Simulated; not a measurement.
All-electron atom: Mn4+ in [Ne] 3s2 3p4 3d3 4p2 (not the ground configuration). Calculated with a radial shooting solver on a logarithmic mesh with Libxc functionals: scalar-relativistic Kohn-Sham, BLYP, spin-polarised, spherical densities, finite nucleus; open shells are filled with parallel spins first; Fermi nuclear charge, rms radius 3.7057 fm.

X-ray form factor f0, the Fourier transform of the density (f0(0) = 21):

sin(theta)/lambda (1/angstrom),f0 (electrons)
0.05,20.665
0.1,19.760
0.15,18.518
0.2,17.178
0.25,15.893
0.3,14.714
0.4,12.645
0.5,10.878
0.6,9.427
0.8,7.479
1,6.365
1.25,5.362
1.5,4.453
2,2.946

Cost: the calculation behind this took 0.23 s on one thread of Arm Neoverse N1. The host was shared with other jobs, which can slow a run.
